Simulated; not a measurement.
Cost and result for the atomization energy of C6H19N3OSn, SMILES `C[N](C)[Sn]([OH])([N](C)C)[N](C)C` (30 atoms, 29 bonds).

Z-matrix (Å, degrees):
```
C
N 1 1.441
H 1 1.099 2 110.4
H 1 1.103 2 113.0 3 119.9
H 1 1.093 2 110.6 3 -118.9
Sn 2 2.004 1 119.8 3 147.0
C 2 1.441 1 113.8 3 -60.6
O 6 1.974 2 106.4 1 -44.2
N 6 2.006 2 105.2 1 -166.1
N 6 2.008 2 116.6 1 73.5
H 7 1.103 2 113.0 1 -58.3
H 7 1.093 2 110.5 1 -179.5
H 7 1.099 2 110.4 1 61.5
H 8 0.960 6 113.1 2 -65.3
C 9 1.441 6 119.0 2 61.6
C 9 1.442 6 119.7 2 -150.9
C 10 1.444 6 118.8 2 -152.5
C 10 1.443 6 118.3 2 -9.3
H 15 1.099 9 110.3 6 -151.1
H 15 1.094 9 110.7 6 -32.6
H 15 1.103 9 113.4 6 89.0
H 16 1.093 9 110.3 6 31.9
H 16 1.099 9 110.1 6 150.5
H 16 1.102 9 113.3 6 -89.6
H 17 1.101 10 113.2 6 85.6
H 17 1.093 10 111.0 6 -35.3
H 17 1.099 10 110.0 6 -154.1
H 18 1.099 10 110.2 6 152.0
H 18 1.102 10 113.3 6 -87.9
H 18 1.093 10 110.8 6 33.4
```

Total charge 0; spin multiplicity 1. Correlated methods include outer-core shells of Sn, which these sets cover unevenly. Sn takes the def2 core potential. The geometry is a stationary point of PBE0-D4/def2-TZVP. It is one conformer, not always the lowest. Program: an electronic-structure code. All runs use 11 threads of an AMD EPYC 7R13 on a shared host and a whole NVIDIA H100 80 GB. Times are those of one run each, without the atoms' runs, and a repeat can differ threefold. Electronic energies, without spin–orbit coupling; frozen cores. CCSD(T)/CBS adds CCSD(T) − MP2 in def2-TZVPP to the MP2 limit, and its time is that of the two runs behind it. T1 = 0.012. With those shells the extrapolation isn't a true limit. HSE06 is the plane-wave form, built on full-range PBE exchange.

CCSD(T)/CBS is a level of theory with its own doubt, some kJ/mol a heavy atom from the limit and from the frozen cores, so smaller differences don't rank the functionals.

| level | functions | wall time | atomization (kJ/mol) | difference from CCSD(T)/CBS | per bond |
| --- | --- | --- | --- | --- | --- |
| PBE0-D4/def2-TZVPP | 626 | 3.3 s | 11134.1 | 1.3 | 0.0 |
| r2SCANh-D4/def2-TZVPP | 626 | 3.5 s | 11013.9 | -118.9 | -4.1 |
| B97M-V/def2-TZVPP | 626 | 5 s | 11102.9 | -29.9 | -1.0 |
| BHLYP-D4/def2-TZVPP | 626 | 5.5 s | 10794.1 | -338.7 | -11.7 |
| ωB97X-V/def2-TZVPP | 626 | 6 s | 11149.4 | 16.6 | 0.6 |
| PBE-D4/def2-TZVPP (with forces) | 626 | 6.5 s | 11342.5 | 209.7 | 7.2 |
| HSE06-D4/def2-TZVPP | 626 | 7 s | 11140.7 | 7.9 | 0.3 |
| ωB97M-V/def2-TZVPP (with forces) | 626 | 8.5 s | 11131.4 | -1.4 | -0.1 |
| B2PLYP/def2-TZVPP | 626 | 9 s | 10975.8 | -157.0 | -5.4 |
| CCSD(T)/def2-SVP | 261 | 10 s | 10507.3 | -625.5 | -21.6 |
| MP2/def2-QZVPP | 1222 | 10 s | 11129.9 | -2.9 | -0.1 |
| CCSD(T)/def2-TZVPP | 626 | 2.1 min | 10827.9 | -304.9 | -10.5 |
| CCSD(T)/CBS(def2) | – | 2.3 min | 11132.8 | 0.0 | 0.0 |

In def2-TZVPP, CCSD(T) changes the Hartree–Fock value by +2994.2 kJ/mol (the triples alone add +172.3 kJ/mol) and MP2 changes it by +3114.7 kJ/mol; breaking electron pairs costs correlation energy, which Hartree–Fock lacks. From PBE to PBE0 (25 % exact exchange), in def2-TZVPP and without D4, the atomization energy moves by −197.5 kJ/mol: exact exchange takes away binding that semilocal exchange gives to molecules. Leaving LDA and LC-ωPBE aside and taking each functional with its dispersion term where it has one, the values spread over 548.4 kJ/mol, from BHLYP-D4 to PBE-D4. LDA lies +1493.1 kJ/mol from PBE without D4, its usual overbinding.

Spin–orbit coupling would lower the free Sn atoms strongly, and the atomization energy with them, by more than many differences here. For some Ge, Se and Sn compounds the MP2-based and the directly extrapolated limit differ by 10 to 25 kJ/mol.
